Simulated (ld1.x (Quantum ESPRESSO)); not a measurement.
# Fr (Z = 87): excitation energies, all-electron against TM

ld1.x (Quantum ESPRESSO) 7.5 input, shortened:

```
&input
   title='Fr', zed=87., rel=1, dft='PBESOL', iswitch=3,
   config='[Rn] 5f-2 6d-2 7s1 7p0'
 /
 &inputp
   pseudotype=2, tm=.true., lloc=2,
   nlcc=.true., new_core_ps=.true., rcore=1.65
 /
4
6S  1  0   2.00   0.00  2.30  2.30  0.0
6P  2  1   6.00   0.00  2.85  2.85  0.0
5F  4  3  -2.00   0.10  2.35  2.35  0.0
6D  3  2  -2.00   0.15  2.80  2.80  0.0
 &test
   configts(1)='6s2 6p6 7s1 7p0'
 /
```

Occupied shells without a wave of their own: 7s. They enter only through the test configuration that unscreens the potential, and ld1.x also counts them in the model core charge.

Energies are relative to the spin-unpolarised reference configuration 6s2 6p6 7s1 7p0; without spin polarisation the order of configurations can differ from experiment.

ld1.x takes every shell without a wave as core, so the model core holds the 7s electrons as well and exchange and correlation see them twice. This cancels in the reference configuration, but the file is broken for other ones, and its errors say nothing about a proper core correction.

```csv
valence configuration,charge,ΔE all-electron (eV),error AE − PS (meV)
6s2 6p6 7s0 7p0,+1,3.971,-359
6s2 6p6 7s0.5 7p0,+0.5,1.521,-119
6s2 6p6 7s0 7p1,0,1.593,-210
6s1 6p6 7s1 7p0,+1,33.390,+31
6s2 6p5 7s1 7p0,+1,16.319,+0.8
```

Levels in the configuration 6s2 6p5 7s1 7p0:

```json
{"level": "6s", "all-electron (eV)": "-37.557", "pseudo (eV)": "-37.472"}
{"level": "6p", "all-electron (eV)": "-20.617", "pseudo (eV)": "-20.578"}
{"level": "7s", "all-electron (eV)": "-7.475", "pseudo (eV)": "-7.836"}
```

The run behind this took 1.3 s of wall time on one thread (processor not recorded).
